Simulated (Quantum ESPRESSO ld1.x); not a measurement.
Results of a calculation; reference values are marked as such.
Pa IX, configuration [Hg] 6p3 (the NIST ground configuration). Level of theory: scalar-relativistic Kohn-Sham, LDA (Slater exchange, VWN5 correlation), spin-polarised, spherical densities, point nucleus; open shells are filled with parallel spins first (ld1.x of Quantum ESPRESSO 7.5).

Unscreened Slater integrals over Kohn-Sham orbitals (hartree). They are taken over the spin-up orbitals.

integral,value
"F0(6p,6p)",0.55701
"F2(6p,6p)",0.30844
"F0(6p,6s)",0.59223
"G1(6p,6s)",0.38104
"F0(6p,5d)",0.66444
"F2(6p,5d)",0.24401
"G1(6p,5d)",0.075790
"G3(6p,5d)",0.073777
"F0(6p,5p)",0.68131
"F2(6p,5p)",0.21457
"G0(6p,5p)",0.039353
"G2(6p,5p)",0.054686
"F0(6s,6s)",0.63993
"F0(6s,5d)",0.74280
"G2(6s,5d)",0.13560
"F0(6s,5p)",0.76536
"G1(6s,5p)",0.072607
"F0(5d,5d)",1.0077
"F2(5d,5d)",0.53567
"F4(5d,5d)",0.36535
"F0(5d,5p)",1.0799
"F2(5d,5p)",0.56537
"G1(5d,5p)",0.70500
"G3(5d,5p)",0.44496
"F0(5p,5p)",1.1752
"F2(5p,5p)",0.63440

Derived for the open shells (J is the average intra-shell exchange parameter used in DFT+U). 6p: J = F2/5 = 0.06169 hartree.

The run behind this took 0.84 s of wall time on one thread (processor not recorded).
